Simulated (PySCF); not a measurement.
B(Cl)(OH)2(NH3) (BClH₅NO₂), SMILES N.OB(O)Cl (of its parts, which are bonded in the computed structure), neutral, multiplicity 1.

Geometry optimised at PBE0-D3(BJ)/def2-SVP. One conformer was computed; it need not be the lowest.

Two levels are set side by side: PBE/def2-TZVP (PySCF) and B3LYP/def2-TZVP (PySCF). Same geometry, gas phase. Differences are taken from unrounded values.

| quantity | B3LYP |
|---|---|
| orbital gap (eV) | 7.18 |
| highest occupied level (eV) | -7.46 |
| lowest empty level (eV) | -0.28 |
| dipole moment (D) | 4.18 |
| mean polarisability (bohr³) | 45.5 |

Task: What does PBE give, and how far is it from B3LYP? (The exact figures need the calculation; the answer reports its results.)

Result: 
```tsv
quantity	PBE	PBE minus B3LYP
orbital gap (eV)	5.47	-1.71
highest occupied level (eV)	-6.20	1.26
lowest empty level (eV)	-0.73	-0.45
dipole moment (D)	4.13	-0.04
mean polarisability (bohr³)	47.5	2.0
```

Without exact exchange PBE keeps part of each electron's self-repulsion, which lifts occupied levels and narrows the gap. Loosely held outer electrons make PBE densities more polarisable. Differences between two approximate levels are no errors against the true value.

Rough cost on one machine, each run with all the roots and properties that it gave: B3LYP against PBE within a factor of 2.
